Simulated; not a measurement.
Reactions of `B[SiH2][SiH2]O`.

Isolated molecules relaxed with PBE0-D4/def2-TZVP; ΔE leaves out vibrations. CCSD(T)/CBS adds triple-zeta CCSD(T) − MP2 to the extrapolated MP2 energy (def2 sets, frozen cores). This one scheme is used for every species. DFT in def2-TZVPP. B3LYP here is the variant with VWN-RPA as its local correlation; programs differ in this. For Ge outer-core shells are correlated without core-valence functions, which leaves a few kJ/mol of doubt a bond. Scalar relativity is left out up to krypton. Each species was taken in one conformer, which may not be the lowest.

```
                                                                                     reaction  CCSD(T)/CBS(def2) (eV)
         `B[SiH2][SiH2]O` + `[CH3][GeH]([NH2])[F]` → `B[NH][GeH]([CH3])[F]` + `O[SiH2][SiH3]`                   -1.60
              `B[SiH2][SiH2]O` + `OC([SiH3])O[SiH3]` → `O[SiH2][SiH2]O[SiH3]` + `BC(O)[SiH3]`                   -1.92
`B[SiH2][SiH2]O` + `[SiH3][SiH2][SiH2][GeH3]` → `B[SiH2][SiH2][SiH3]` + `O[SiH2][SiH2][GeH3]`                       ?
                                              `B[SiH2][SiH2]O` + H₂O → `B[SiH2]O` + `O[SiH3]`                   -0.78
                              `B[SiH2][SiH2]O` + `CB[SiH3]` → `B[SiH2]B(C)[SiH3]` + `O[SiH3]`                    0.04
```

(1) Fill in the missing values. (Best estimate.)

Largest T1 diagnostic: 0.015, for `B[SiH2]B(C)[SiH3]`.

## Answers

(1) Computed: `B[SiH2][SiH2]O` + `[SiH3][SiH2][SiH2][GeH3]` → `B[SiH2][SiH2][SiH3]` + `O[SiH2][SiH2][GeH3]`: -0.01 eV.

Wall-clock times of runs on species here (3 to 15 atoms): PBE0-D4/def2-TZVPP single point (15 runs), 0.2 to 6 s each on 2 to 8 threads; CCSD(T)/def2-TZVPP single point (15 runs), 0.3 s to 10 min each on 2 to 8 threads, plus one NVIDIA H100 GPU for one of the runs. They ran on various AMD EPYC and Arm Neoverse processors (where recorded). Some hosts and some GPUs were shared, so the times are rough. The program was a development build.
